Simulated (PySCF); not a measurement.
An unknown is described by computed data only.

Formula: C5H8O2Si.

| Item | Value |
| --- | --- |
| Triplet | lowest triplet excitation (Tamm–Dancoff): 4.24 eV [TDA B3LYP/def2-SVPD] |
| Polarisability | 89.9 au [B3LYP/def2-SVPD] |
| 1H NMR | chemical shifts (computed TMS as zero) by class: 7.20 (1 H), 6.08 (1 H), 5.36 (1 H), 5.17 (1 H), 4.83 (1 H), 4.74 (1 H), 4.61 (1 H), 1.13 (1 H) ppm [GIAO PBE0/pcSseg-1] |
| Dipole | 1.91 D [B3LYP/def2-SVPD] |
| 13C NMR | chemical shifts (computed TMS as zero) by class: 165.1 (1 C), 165.0 (1 C), 129.1 (1 C), 93.5 (1 C), 73.2 (1 C) ppm [GIAO PBE0/pcSseg-1] |
| UV, strongest line | among the 8 lowest singlet transitions: S7 at 6.66 eV (186 nm, f = 0.291) [TDDFT B3LYP/def2-SVPD] |
| NMR, other nuclei | isotropic shieldings of nuclei other than C and H, by class: 243 (1 O), 275 (1 O), 381 (1 Si) ppm [GIAO PBE0/pcSseg-1] |
| Rotational structure | rotational constants A, B, C: 2.832, 1.609, 1.102 GHz [GFN2-xTB] |

Gas-phase values; electronic properties from PySCF, density fitting. Levels stand in brackets. The structure is a single GFN2-xTB conformer in the gas phase; no vibrational or solvent corrections. NMR values are class means; diastereotopic atoms form classes of their own.

Problem. Propose a structure and show how it fits.

Solution. Numbering: `[CH2:1]=[C:2]1[O:3][SiH2:4][CH:5]=[CH:6][C@H:7]1[OH:8]`. Its formula, C5H8O2Si, gives 3 degrees of unsaturation: 1 ring and 2 π bonds in the structure found. 5 carbons fall into 5 classes; from least to most shielded: vinylic carbon bearing oxygen [C2] (165.1 ppm), alkene CH carbon [C6] (165.0 ppm), alkene CH carbon [C5] (129.1 ppm), terminal =CH2 carbon [C1] (93.5 ppm), carbinol carbon (C–OH) [C7] (73.2 ppm). Hydrogen classes from least to most shielded: 1 H on an alkene CH carbon, C6 (7.20 ppm), 1 H on an alkene CH carbon, C5 (6.08 ppm), 1 H on an oxygen-bound silicon, Si4 (5.36 ppm), 1 H on an oxygen-bound silicon, Si4 (5.17 ppm), 1 H on a terminal =CH2 carbon, C1 (4.83 ppm), 1 H on a terminal =CH2 carbon, C1 (4.74 ppm), 1 H on a carbinol carbon (C–OH), C7 (4.61 ppm), 1 H on an alcohol oxygen, O8 (1.13 ppm). The other shieldings belong to: 243 ppm, silyl ether oxygen [O3]; 275 ppm, alcohol oxygen [O8]; 381 ppm, oxygen-bound silicon [Si4]. The optimised geometry has point group C1 and is an asymmetric top. Structure: `C=C1O[SiH2]C=C[C@H]1O`. Computed isomers that give other values at the same levels: `CC#CCC(=O)O[SiH3]` (13C chemical shifts (computed TMS as zero) by class: 174.7 (1 C), 86.7 (1 C), 78.4 (1 C), 30.4 (1 C), 4.8 (1 C) ppm); `C=C1OCC=C[SiH2]O1` (13C chemical shifts (computed TMS as zero) by class: 174.4 (1 C), 158.2 (1 C), 128.7 (1 C), 84.2 (1 C), 77.7 (1 C) ppm); `CC#C[SiH]1OCCO1` (13C chemical shifts (computed TMS as zero) by class: 109.4 (1 C), 85.3 (1 C), 66.0 (2 C), 5.6 (1 C) ppm). The assignments are read from this structure; whether some other isomer fits the data as well wasn't checked. The mirror image fits equally.

Conformer computed: `[CH2:1]=[C:2]1[O:3][SiH2:4][CH:5]=[CH:6][C@H:7]1[OH:8]`: H–O8–C7–C6 63°.

Wall time of the runs with 16 atoms in the input: TDDFT B3LYP/def2-SVPD, 30 s; PBE0/pcSseg-1 NMR shielding (4 runs), 24 to 75 s each. They ran on one thread of various Arm Neoverse and Intel Xeon processors. Each time covers all that its run computed. The hosts were shared with other jobs, which can slow a run.
